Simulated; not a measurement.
Results of a calculation; reference values are marked as such.
Os V, configuration [Kr] 4d10 4f14 5s1 5p6 5d4 6s1 (not the ground configuration). Code: a radial shooting solver on a logarithmic mesh with Libxc functionals. Model: scalar-relativistic Kohn-Sham, XLYP, spin-unpolarised, spherical densities, finite nucleus; Fermi nuclear charge, rms radius 5.4126 fm.

Radial electron density D(r) = 4 pi r^2 rho(r):

r (bohr),D(r) (e/bohr)
0.003175,42.55
0.004338,59.84
0.005974,79.40
0.008162,95.98
0.01115,104.3
0.01523,101.3
0.02098,93.39
0.02866,97.93
0.03915,122.1
0.05349,140.9
0.07366,125.1
0.1006,108.9
0.1375,126.7
0.1878,114.3
0.2586,70.95
0.3533,77.72
0.4827,71.76
0.6595,36.12
0.9009,19.23
1.241,11.60
1.695,4.877
2.316,1.542
3.163,0.3150
4.357,0.02256
5.952,0.0003401

D(r) has 4 maxima, at r = 0.0119, 0.0548, 0.153, 0.402 bohr, and minima at 0.0229, 0.0982, 0.282 bohr, inside which lie 1.89, 11.04, 29.90 electrons.

Time and hardware: the calculation behind this took 0.17 s on one thread (processor not recorded).
